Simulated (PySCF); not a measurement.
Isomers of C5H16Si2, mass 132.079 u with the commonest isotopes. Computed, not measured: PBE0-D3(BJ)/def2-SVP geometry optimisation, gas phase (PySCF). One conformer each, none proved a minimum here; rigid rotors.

Question: Order these by rotational constant C, smallest first.
A. `[CH3:1][CH2:2][CH2:3][CH2:4][CH2:5][SiH2:6][SiH3:7]` with C1–C2–C3–C4 180°, C2–C3–C4–C5 180°, C3–C4–C5–Si6 180°, C4–C5–Si6–Si7 -56°
B. `CC(C)(C)C([SiH3])[SiH3]`
C. `[CH3:1][CH2:2][CH2:3][C@@H:4]([SiH3:5])[CH2:6][SiH3:7]` with C1–C2–C3–C4 176°, C2–C3–C4–Si5 58°, C3–C4–C6–Si7 59°
D. `[CH3:1][CH2:2][C:3]([SiH3:4])([SiH3:5])[CH2:6][CH3:7]` with C1–C2–C3–Si4 -60°, C2–C3–C6–C7 177°
E. `[CH3:1][CH:2]([CH3:3])[Si@H:4]([CH3:5])[CH2:6][SiH3:7]` with C1–C2–Si4–C5 67°, C2–Si4–C6–Si7 -54°

Answer: A (488.2 MHz), C (671.1 MHz), E (855.5 MHz), B (1036 MHz), D (1246 MHz).

Question: Order these by rotational constant A, smallest first.
A. `[CH3:1][CH:2]([CH3:3])[Si@H:4]([CH3:5])[CH2:6][SiH3:7]` with C1–C2–Si4–C5 67°, C2–Si4–C6–Si7 -54°
B. `[CH3:1][CH2:2][CH2:3][CH2:4][CH2:5][SiH2:6][SiH3:7]` with C1–C2–C3–C4 180°, C2–C3–C4–C5 180°, C3–C4–C5–Si6 180°, C4–C5–Si6–Si7 -56°
C. `C([SiH3])(C(C)(C)C)[SiH3]`
D. `[CH3:1][CH2:2][CH2:3][C@@H:4]([SiH3:5])[CH2:6][SiH3:7]` with C1–C2–C3–C4 176°, C2–C3–C4–Si5 58°, C3–C4–C6–Si7 59°

Answer: D (1665 MHz), C (1854 MHz), A (2149 MHz), B (3481 MHz).

Question: Order these by out-of-plane moment Σ m c² = (Ia + Ib − Ic)/2, smallest first.
A. `[CH3:1][CH2:2][CH2:3][CH2:4][CH2:5][SiH2:6][SiH3:7]` with C1–C2–C3–C4 180°, C2–C3–C4–C5 180°, C3–C4–C5–Si6 180°, C4–C5–Si6–Si7 -56°
B. `[CH3:1][CH2:2][C:3]([SiH3:4])([SiH3:5])[CH2:6][CH3:7]` with C1–C2–C3–Si4 -60°, C2–C3–C6–C7 177°
C. `CC(C)(C)C([SiH3])[SiH3]`
D. `[CH3:1][CH:2]([CH3:3])[Si@H:4]([CH3:5])[CH2:6][SiH3:7]` with C1–C2–Si4–C5 67°, C2–Si4–C6–Si7 -54°
E. `[CH3:1][CH2:2][CH2:3][C@@H:4]([SiH3:5])[CH2:6][SiH3:7]` with C1–C2–C3–C4 176°, C2–C3–C4–Si5 58°, C3–C4–C6–Si7 59°

Answer: E (19.60 u·Å²), A (22.82 u·Å²), D (61.81 u·Å²), C (62.81 u·Å²), B (138.55 u·Å²).

```
                  SMILES  point group  Ia (u·Å²)  Ib (u·Å²)  Ic (u·Å²)      κ  μa (D)  μb (D)  μc (D)
CCC[C@@H]([SiH3])C[SiH3]           C1     303.60     488.62     753.02  -0.27    0.35    0.23    0.03
   CC(C)[Si@H](C)C[SiH3]           C1     235.14     479.21     590.74  -0.69    0.70    0.49    0.78
 CC(C)(C)C([SiH3])[SiH3]           C1     272.63     340.64     487.66   0.09    1.26    0.07    0.32
       CCCCC[SiH2][SiH3]           C1     145.19     935.63    1035.17  -0.97    1.04    0.34    0.16
   CCC([SiH3])([SiH3])CC           C1     302.13     380.58     405.62  -0.62    0.47    0.35    0.98
```

Timing: 5 timed runs behind this (PBE0-D3(BJ)/def2-SVP geometry optimisation; inputs of 23 atoms) needed 88 s to 8.5 min of wall time each (median 4.2 min), on one thread of various Arm Neoverse and Intel Xeon processors. The hosts were shared with other jobs, which can slow a run.
